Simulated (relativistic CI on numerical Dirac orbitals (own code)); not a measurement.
## Fr62+: computed level list

Calculated at this level of theory: Dirac-Coulomb-Breit CI, orbitals from a KLI potential per configuration, QED by a radiative potential, unscaled Slater integrals (own radial code, finite nucleus).

CI space (outside the closed core [Ne]): 3s2.3p6.3d7, 3s2.3p5.3d8, 3s2.3p4.3d9, 3s.3p6.3d8, 3p6.3d9, 3s.3p5.3d9, 3s2.3p6.3d6.4s, 3s2.3p6.3d6.4p, 3s2.3p4.3d8.4s, 3s2.3p6.3d6.4d, 3s2.3p4.3d8.4p, 3s2.3p5.3d7.4s, 3s2.3p6.3d6.4f, 3s2.3p4.3d8.4d, 3s.3p5.3d8.4s, 3s2.3p5.3d7.4p, 3s.3p5.3d8.4p, 3s2.3p6.3d5.4s2, 3s2.3p5.3d7.4d, 3s.3p5.3d8.4d, 3s.3p6.3d7.4s, 3s2.3p6.3d5.4s.4p, 3s2.3p5.3d7.4f, 3p6.3d8.4s, 3s2.3p6.3d6.5s, 3s2.3p6.3d5.4s.4d, 3s.3p6.3d7.4p, 3p6.3d8.4p, 3s2.3p6.3d6.5p, 3s2.3p5.3d6.4s2, 3s2.3p6.3d6.5d, 3s2.3p6.3d6.5f, 3s.3p6.3d6.4s2, 3s2.3p5.3d7.5s. Levels of other configurations are missing.

The lowest level is 3s2.3p6.3d7 4F_9/2, with 54 % of that term; Hund's rules for 3s2.3p6.3d7 give 4F with J = 9/2, in agreement.

```csv
No.,Configuration,Term,J,E (eV),%,Next component (%),jj configuration (%)
1,3s2.3p6.3d7,4F,9/2,0.000,54,39 2G,3d5/2^3 (100)
2,3s2.3p6.3d7,2P,3/2,16.416,49,29 2D,3d5/2^3 (99)
3,3s2.3p6.3d7,2D,5/2,26.239,53,22 4P,3d5/2^3 (99)
4,3s2.3p6.3d7,4F,7/2,145.627,82,17 2G,3d3/2^3 3d5/2^4 (100)
5,3s2.3p6.3d7,4F,9/2,153.118,39,37 2H,3d3/2^3 3d5/2^4 (99)
6,3s2.3p6.3d7,4P,3/2,158.487,37,32 2D,3d3/2^3 3d5/2^4 (100)
7,3s2.3p6.3d7,4P,5/2,161.462,55,23 2D,3d3/2^3 3d5/2^4 (99)
8,3s2.3p6.3d7,2P,1/2,162.445,51,49 4P,3d3/2^3 3d5/2^4 (100)
9,3s2.3p6.3d7,2H,11/2,163.260,100,,3d3/2^3 3d5/2^4 (100)
10,3s2.3p6.3d7,2F,7/2,173.333,60,36 2G,3d3/2^3 3d5/2^4 (99)
11,3s2.3p6.3d7,2F,5/2,178.175,58,32 2D,3d3/2^3 3d5/2^4 (99)
12,3s2.3p6.3d7,2D,3/2,202.010,89,7 2P,3d3/2^3 3d5/2^4 (99)
13,3s2.3p6.3d7,4F,5/2,299.648,68,28 2D,3d3/2^2 3d5/2^5 (99)
14,3s2.3p6.3d7,4P,3/2,305.337,37,36 4F,3d3/2^2 3d5/2^5 (100)
15,3s2.3p6.3d7,2H,9/2,310.014,56,38 2G,3d3/2^2 3d5/2^5 (100)
16,3s2.3p6.3d7,4P,1/2,312.196,51,49 2P,3d3/2^2 3d5/2^5 (100)
17,3s2.3p6.3d7,2G,7/2,313.384,47,38 2F,3d3/2^2 3d5/2^5 (99)
18,3s2.3p6.3d7,2D,5/2,345.384,65,23 2F,3d3/2^2 3d5/2^5 (99)
19,3s2.3p6.3d7,2D,3/2,461.791,50,28 4F,3d3/2 3d5/2^6 (99)
20,3p5.3d8(3F),4G°,11/2,573.476,88,12 2H°,3p3/2^3 3d5/2^4 (99)
21,3p5.3d8(1D),2D°,5/2,588.185,56,18 2F°,3p3/2^3 3d5/2^4 (99)
22,3p5.3d8(1D),2F°,7/2,589.888,53,39 4D°,3p3/2^3 3d5/2^4 (99)
23,3p5.3d8(3F),4F°,9/2,597.030,57,37 2G°,3p3/2^3 3d5/2^4 (100)
24,3p5.3d8(1D),2P°,1/2,612.393,54,30 2S°,3p3/2^3 3d5/2^4 (99)
25,3p5.3d8(3F),4D°,7/2,629.451,44,41 2F°,3p3/2^3 3d5/2^4 (98)
26,3p5.3d8(1S),2P°,3/2,630.770,58,15 4D°,3p3/2^3 3d5/2^4 (99)
27,3p5.3d8(3F),2D°,5/2,632.776,57,16 2F°,3p3/2^3 3d5/2^4 (99)
28,3p5.3d8(1S),2P°,3/2,643.839,44,27 2D°,3p3/2^3 3d5/2^4 (97)
29,3p5.3d8(3F),4G°,9/2,728.994,64,23 2G°,3p3/2^3 3d3/2^3 3d5/2^5 (100)
30,3p5.3d8(3F),4F°,7/2,735.926,33,31 4D°,3p3/2^3 3d3/2^3 3d5/2^5 (100)
31,3p5.3d8(3P),4P°,5/2,750.298,50,23 4D°,3p3/2^3 3d3/2^3 3d5/2^5 (100)
32,3p5.3d8(3F),2D°,3/2,751.103,46,37 4D°,3p3/2^3 3d3/2^3 3d5/2^5 (99)
33,3p5.3d8(3F),4D°,5/2,751.187,47,34 2F°,3p3/2^3 3d3/2^3 3d5/2^5 (99)
34,3p5.3d8(3P),2S°,1/2,752.589,35,22 4D°,3p3/2^3 3d3/2^3 3d5/2^5 (99)
35,3p5.3d8(1G),2H°,11/2,754.350,88,12 4G°,3p3/2^3 3d3/2^3 3d5/2^5 (99)
36,3p5.3d8(1G),2G°,7/2,759.405,50,36 2F°,3p3/2^3 3d3/2^3 3d5/2^5 (99)
37,3p5.3d8(3P),4D°,5/2,769.876,36,31 2D°,3p3/2^3 3d3/2^3 3d5/2^5 (97)
38,3p5.3d8(1G),2G°,7/2,775.226,35,25 4F°,3p3/2^3 3d3/2^3 3d5/2^5 (96)
39,3p5.3d8(3P),4S°,3/2,776.962,42,22 2P°,3p3/2^3 3d3/2^3 3d5/2^5 (98)
40,3p5.3d8(1G),2G°,9/2,778.556,63,19 2H°,3p3/2^3 3d3/2^3 3d5/2^5 (99)
41,3p5.3d8(3P),2D°,3/2,790.409,54,15 4P°,3p3/2^3 3d3/2^3 3d5/2^5 (98)
42,3p5.3d8(1G),2F°,5/2,794.433,75,17 2D°,3p3/2^3 3d3/2^3 3d5/2^5 (100)
43,3p5.3d8(3P),2P°,1/2,795.247,63,28 4D°,3p3/2^3 3d3/2^3 3d5/2^5 (98)
44,3p5.3d8(3F),4D°,3/2,900.805,29,26 4F°,3p3/2^3 3d3/2^2 3d5/2^6 (99)
45,3p5.3d8(3F),2G°,7/2,911.132,37,29 4G°,3p3/2^3 3d3/2^2 3d5/2^6 (98)
```

Energies count from the lowest computed level; ° marks odd parity. Percentages are summed over parent terms; the parents shown are those of the largest component, closed shells are left out there. Filled j subshells are mostly left out of the jj labels.

The mean weight of the leading LS term, summed over parents, in these 45 levels is 55 %, and that of the leading jj configuration (from the same eigenvectors) 99 %, so jj coupling describes them better and the LS labels are nominal.

At this charge energies of transitions that change n are usually good to better than 1 %, and those within a shell (Δn = 0) to a few per cent.

LS names give the leading component of a level, which can be under half, so a name can repeat, a term be missing and a line seem to break the LS rules.

The calculation behind this took 11 s on one thread (processor not recorded).
